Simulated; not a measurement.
Task: Coulomb parameter of the 4d shell of neutral palladium in the model configuration [Kr] 4d8.5 5p1.5, as a second difference U = [E(n + 0.25) + E(n - 0.25) - 2 E(n)] / (0.25)^2 with all orbitals relaxed. "Bare": the charge of the atom changes with n. "Screened": the 5p shell takes up the change at fixed total charge, which measures U(4d,4d) + U(5p,5p) - 2 U(4d,5p). Calculated with a radial shooting solver on a logarithmic mesh with Libxc functionals: Dirac Kohn-Sham, PBE, spin-unpolarised, spherical densities, point nucleus; open shells are shared between the two j in proportion to 2j + 1. Estimate both.

Result: U(bare) = 9.555 eV, U(screened by 5p) = 3.258 eV. The step up makes a negative ion, whose loosely bound charge lowers the bare value.

Timing: 5 timed runs behind this needed 0.11 to 0.12 s of wall time each (median 0.12 s), on one thread (processor not recorded).
